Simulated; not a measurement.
A made-up structure of CH4BNS, singlet:

N1  (-0.571, 1.062, -0.392)
B2  (0.344, 0.372, 0.374)
C3  (0.415, -1.203, 0.226)
S4  (0.763, 0.039, 2.187)
H5  (-1.179, 0.569, -1.032)
H6  (-0.690, 2.059, -0.369)
H7  (1.064, 0.956, 1.132)
H8  (1.143, -1.752, 0.829)
(Å)

It is relaxed with PBE-D4/def2-SVP and then PBE0-D4/def2-TZVP. Atoms count as bonded within 1.22 times the sum of their covalent radii (H–H: 0.88 Å). The end point is not checked to be a true minimum.

(1) Does its bonding change? (Judge from chemistry; the calculation decides.)

Results:

(1) By the calculation: Yes. Formed: C3–S4; broken: B2–H7.

Where it ends: The first stage lowers the energy by 3.99 eV in 14 steps. It ends as CH₄BNS ([NH2][B]1[CH][SH]1):
```tsv
atom	x (Å)	y (Å)	z (Å)
N1	-0.7603	1.0561	-0.5965
B2	-0.0393	0.1395	0.1748
C3	0.6454	-0.9786	0.6477
S4	0.7400	0.2250	1.9545
H5	-1.1723	0.7925	-1.4738
H6	-1.1087	1.9177	-0.2195
H7	1.9153	0.9136	1.7741
H8	1.0683	-1.9631	0.6941
```

Labels in which every atom is bracketed show which atoms are joined, not bond orders.

For scale, one of the runs: PBE0-D4/def2-TZVP relaxation, 154 basis functions, launched by `dft run in.yaml --threads 2 --pin off --events-out ev --progress --plain --max-ram 4352MiB`. Hardware: 2 CPU threads of an Arm Neoverse V2, shared host. Wall time about 28 s.
